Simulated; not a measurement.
Input:

```yaml
crystal:
  periodic: [false, false, false]
  atoms:
    - { symbol: Mg, position_ang: [-1.2754, 0.1144, 1.8266] }
    - { symbol: O, position_ang: [0.0678, -0.0985, -0.1705] }
    - { symbol: C, position_ang: [0.5749, 0.047, -1.4528] }
    - { symbol: Cl, position_ang: [-3.0154, 1.0413, 2.6371] }
    - { symbol: H, position_ang: [0.7307, -0.5701, 0.8164] }
    - { symbol: H, position_ang: [0.8001, -0.7957, 1.7713] }
    - { symbol: H, position_ang: [0.9664, -0.9093, -1.8257] }
    - { symbol: H, position_ang: [1.3765, 0.7981, -1.4778] }
    - { symbol: H, position_ang: [-0.2257, 0.3729, -2.1245] }
basis:
  gaussian: { orbitals: def2-SVPD }
hamiltonian:
  xc: hf
relax:
  f_tol: 0.15
  max_steps: 25
  restrain:
    - { distance: [0, 5], at: 1.72, k: 30.0 }
    - { distance: [4, 1], at: 0.97, k: 30.0 }
    - { distance: [0, 1], at: 3.37, k: 30.0 }
    - { distance: [4, 5], at: 1.92, k: 30.0 }
output:
  orbitals: {}
```

Launched with:

```bash
$ dft run input.yaml --threads 2 --pin off --max-ram 3072MiB --backend cpu --events-out ev --progress --plain --runs-dir out
```

Hardware: 2 threads of Arm Neoverse V2 (shared host).

Question: Roughly how long does this run take, and how much memory?

Answer: 21 s, with a peak of 0.28 GiB, for 9 ionic steps.
